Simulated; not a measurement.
No60+, 42 electrons, occupied as [Kr] 4d6.

Method: scalar-relativistic Kohn-Sham, exchange-only LDA, spin-polarised, spherical densities, point nucleus; open shells are filled with parallel spins first (spin-orbit coupling, left out, can overturn this in heavy ions); computed with a radial shooting solver on a logarithmic mesh with Libxc functionals.

Energy parts (eV):
total: -917306.41
kinetic: 1159619.33
electron-nucleus: -2234609.21
Hartree: 168716.21
exchange: -11032.74

Orbitals (lengths in bohr, moments of r in powers of bohr; r(max) is where P^2 peaks):
orbital,occ.,eigenvalue (eV),<r>,r(max)
1s up,1,-153778.2,0.01158,0.006602
1s down,1,-153777.9,0.01158,0.006602
2s up,1,-32704.19,0.04857,0.04074
2s down,1,-32697.51,0.04857,0.04074
2p up,3,-26658.06,0.04690,0.03613
2p down,3,-26651.94,0.04690,0.03613
3s up,1,-10947.08,0.1248,0.1159
3s down,1,-10942.37,0.1248,0.1159
3p up,3,-9295.305,0.1312,0.1214
3p down,3,-9290.199,0.1311,0.1214
3d up,5,-8134.874,0.1197,0.09953
3d down,5,-8128.408,0.1196,0.09957
4s up,1,-5028.349,0.2523,0.2479
4s down,1,-5012.757,0.2523,0.2478
4p up,3,-4432.958,0.2697,0.2660
4p down,3,-4417.621,0.2698,0.2660
4d up,5,-3973.367,0.2685,0.2621
4d down,1,-3957.914,0.2687,0.2620

The highest occupied level is 4d down at -3957.9 eV. For comparison, the ionisation energy in NIST's Atomic Spectra Database is 3962 eV (theoretical). In exact Kohn-Sham theory the highest level is minus the ionisation energy, but local and semilocal functionals leave it too shallow, through self-interaction and a potential that decays too fast; potentials with the right tail come closer.

The run behind this needed 0.22 s of wall time on one thread (processor not recorded).
